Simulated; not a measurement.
Values are calculated unless marked as measured or tabulated.
Cm4+, configuration [Rn] 5f6. Code: a radial shooting solver on a logarithmic mesh with Libxc functionals. Model: Dirac Kohn-Sham, PBE, spin-unpolarised, spherical densities, finite nucleus; open shells are shared between the two j in proportion to 2j + 1; Fermi nuclear charge, rms radius 5.8153 fm.

Normalised radial functions P(r) = r R(r) (large component), r in bohr:

```
   r/bohr * 5d5/2, o 6p3/2, + 5f7/2 (the largest magnitude, 1.14, reaches the edge; | marks zero, & curves that meet)
  0.00126                             &
 0.001956                             &
 0.003014                             &
 0.004679                             &o
 0.007265                             &o
  0.01128                             & o
  0.01752                             +* o
   0.0272                             +  *o
  0.04223                             |+ o   *
  0.06505                            o| +        *
    0.101                       o     |    +     *
   0.1568                           *o|         +
   0.2435            *                |       o   +
   0.3781                        *    o +
   0.5871              +  o           |                        *
   0.9115     +                       |   o                      *
    1.404           +                 |         *           o
     2.18                     +       |*             o
    3.385                           + *  o
    5.256                             &
```

5d5/2: eigenvalue -156.61 eV, 2 radial nodes at r = 0.150, 0.404 bohr, <r> = 0.814 bohr, 90 % of the charge inside 1.18 bohr. 6p3/2: eigenvalue -59.972 eV, 4 radial nodes at r = 0.0591, 0.165, 0.376, 0.841 bohr, <r> = 1.66 bohr, 90 % of the charge inside 2.37 bohr. 5f7/2: eigenvalue -45.151 eV, 1 radial node at r = 0.403 bohr, <r> = 1.16 bohr, 90 % of the charge inside 1.82 bohr.

Timing: the calculation behind this took 0.21 s of wall time on one thread (processor not recorded).
